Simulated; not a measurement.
A structure relaxed at PBE-D4/def2-SVP, charge 0, singlet:

```xyz
19

Zr   -0.482    0.142    0.006
C    -0.296   -0.510    2.129
C    -2.640    0.356   -0.509
C     0.500    2.133   -0.173
N     0.484   -1.202   -1.201
Si    2.201   -1.477   -0.960
H     0.466    0.101    2.666
H    -0.015   -1.578    2.258
H    -1.271   -0.353    2.646
H    -3.109   -0.624   -0.757
H    -2.791    1.030   -1.383
H    -3.213    0.785    0.344
H    -0.288    2.906   -0.333
H     1.026    2.388    0.776
H     1.237    2.227   -0.999
H     0.040   -1.739   -1.958
H     2.536   -2.902   -0.597
H     3.043   -1.097   -2.153
H     2.576   -0.584    0.197
```

Question: Give its formula, name or SMILES.

Answer: (Me)3Zr-NH-SiH3 (C₃H₁₃NSiZr).

Question: Summarise the bond lengths by kind (pairs closer than 1.2 times the sum of covalent radii, bridged metal pairs left out).

Answer: 3 × C–Zr 2.23 Å; 1 × Si–Zr 3.28 Å; 1 × N–Si 1.76 Å; 1 × N–Zr 2.05 Å; 9 × C–H 1.11 to 1.12 Å; 3 × H–Si 1.51 Å; 1 × H–N 1.03 Å. The metal has 4 neighbours: C 2.23 Å, C 2.23 Å, C 2.23 Å, N 2.05 Å.

In the def2 sets Zr takes a core potential; there is no spin–orbit coupling. The relaxation made no stability test and no search for a lower SCF solution.

Time and hardware: the PBE-D4/def2-SVP relaxation behind this (19 atoms in its input) needed 25 s on 4 threads of Intel Xeon 6975P-C. Command: `dft run in.yaml --threads 4 --pin off --events-out ev --progress --plain --max-ram 4787MiB`. The host was shared, so the time is rough. The program was a development build.
